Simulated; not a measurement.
Coupled-cluster diagnostics for cis-Ni(CN)2(CO)2 (NiC4N2O2).

Geometry of the singlet (PBE0-D4/def2-SVP):

Cartesian coordinates in Å:
```
Ni -0.0819 0.0114 0.0831
C -0.0301 -0.0767 -1.7543
N -0.0894 -0.1235 -2.9144
C 1.7485 -0.1639 0.0108
N 2.9052 -0.2707 0.0575
C 0.1263 0.0746 1.8975
O 0.3141 0.1079 3.0072
C -1.8923 0.1725 -0.1056
O -3.0003 0.2683 -0.2817
```

Correlated methods freeze 13 core orbitals; core or outer-core shells of Ni are correlated, in sets that lack core-valence functions. The name describes the singlet; other states may take another shape. At PBE0-D4/def2-TZVP a singlet of charge 0 lies 0.73 eV below the triplet, each at its own geometry.

Geometry of the charge 0 triplet (PBE0-D4/def2-SVP):

| atom | x (Å) | y (Å) | z (Å) |
| --- | --- | --- | --- |
| Ni1 | -0.1800 | -0.0221 | 0.4779 |
| C2 | 0.2545 | -1.8435 | 0.9782 |
| N3 | 0.5311 | -2.9433 | 1.2395 |
| C4 | -0.8916 | 1.7653 | 0.7135 |
| N5 | -1.3051 | 2.8483 | 0.8159 |
| C6 | 1.6306 | 0.5056 | -0.2257 |
| O7 | 2.6694 | 0.8199 | -0.5101 |
| C8 | -1.0623 | -0.4358 | -1.2834 |
| O9 | -1.6466 | -0.6944 | -2.2057 |

(1) Estimate the CCSD(T) correlation energy, the shares of MP2 and (T), T1 and the reference's ⟨S²⟩ for: charge 0, singlet, own geometry in def2-SVP; charge 0, triplet, own geometry in def2-SVP; charge 1, doublet, vertical in def2-SVP; and the rough time on 4 threads of Arm Neoverse N1 on a shared host.

Answers

(1) 
```json
{"state": "charge 0, singlet, own geometry", "basis": "def2-SVP", "correlation (eV)": "-46.004", "MP2 share (%)": "95.9", "(T) share (%)": "4.8", "T1": "0.040", "⟨S²⟩ (pure)": "0.00 (0.00)", "wall time": "1.7 min", "remarks": "restricted SCF unstable"}
{"state": "charge 0, triplet, own geometry", "basis": "def2-SVP", "correlation (eV)": "-42.473", "MP2 share (%)": "95.3", "(T) share (%)": "4.1", "T1": "0.026", "⟨S²⟩ (pure)": "2.01 (2.00)", "wall time": "7.5 min", "remarks": "–"}
{"state": "charge 1, doublet, vertical", "basis": "def2-SVP", "correlation (eV)": "-44.677", "MP2 share (%)": "93.4", "(T) share (%)": "4.8", "T1": "0.061", "⟨S²⟩ (pure)": "1.16 (0.75)", "wall time": "17 min", "remarks": "large T1, spin-contaminated"}
```
Customary marks for T1 are 0.02 (closed shells), 0.045 (open shells) and about 0.05 (3d metals). T1 exceeds 0.02 in 3 of 3 rows and 0.045 in 1; the higher it lies, the less the single-reference result can be trusted.
